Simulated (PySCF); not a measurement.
Curvature of the energy in the electron number along the 6p block, charge +1

Calculated with PySCF 2.14, in aug-cc-pVTZ-PP with ECP60MDF, ECP: one orbital is emptied in steps, and each cell gives the departure of E from the straight line at half an electron, in eV (from a cubic fit). The exact functional gives zero.

| species | orbital | LDA | PBE | r2SCAN | PBE0 | BHandHLYP | LC-wPBE | wB97X | UHF |
| --- | --- | --- | --- | --- | --- | --- | --- | --- | --- |
| Tl⁺ | 6s beta | -1.08 | -1.07 | -0.97 | -0.77 | -0.51 | -0.09 | -0.20 | 0.08 |
| Pb⁺ | 6p alpha | -0.91 | -0.88 | -0.80 | -0.64 | -0.44 | -0.03 | -0.13 | 0.06 |
| Bi⁺ | 6p alpha | -0.98 | -0.95 | -0.87 | -0.68 | -0.46 | -0.05 | -0.14 | 0.09 |
| Po⁺ | 6p alpha | -1.04 | -1.01 | -0.94 | -0.73 | -0.48 | -0.07 | -0.15 | 0.10 |
| At⁺ | 6p beta | -1.03 | -1.00 | -0.89 | -0.71 | -0.48 | -0.04 | -0.23 | 0.15 |
| Rn⁺ | 6p beta | -1.10 | -1.06 | -0.95 | -0.75 | -0.49 | -0.07 | -0.23 | 0.17 |

How does the mean departure depend on the functional?

LDA -1.02 eV; PBE -0.99 eV; r2SCAN -0.90 eV; PBE0 -0.71 eV; BHandHLYP -0.48 eV; LC-wPBE -0.06 eV; wB97X -0.18 eV; UHF 0.11 eV. Semilocal functionals are convex (delocalisation error), Hartree-Fock is concave or straight, and exact exchange removes curvature roughly in proportion to its share, so among the functionals the range-separated hybrids usually come closest to zero.

No spin-orbit coupling is included.

Cost: 32 of the runs behind this (PySCF) took 0.41 to 12 s of wall time each (median 5.3 s), on one thread of various Arm Neoverse and Intel Xeon processors. The hosts were shared, so the times are rough.
